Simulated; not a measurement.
Harmonic frequencies (cm⁻¹) at PBE0-D4/def2-TZVP from the program: 10, 35, 76, 224, 327, 531, 630, 730, 733, 843, 956, 958, 988, 1142, 2213, 2217, 2221, 3948.

Each molecule was computed in one conformer, which needn't be the lowest.

Problem. Which molecule is it?
A. `[CH2][SiH](O)Cl`•
B. `[OH][Al][O][SiH3]`•
C. `[CH2]SC`•
D. `B[N]C`•

Solution. B.

Wall-clock times of runs on species here: PBE0-D4/def2-TZVP vibrational analysis (4 runs), 42 to 79 s each. They ran on 2 to 4 threads of Intel Xeon 6975P-C or Intel Xeon Platinum 8581C (where recorded). Some shared hosts; development build.
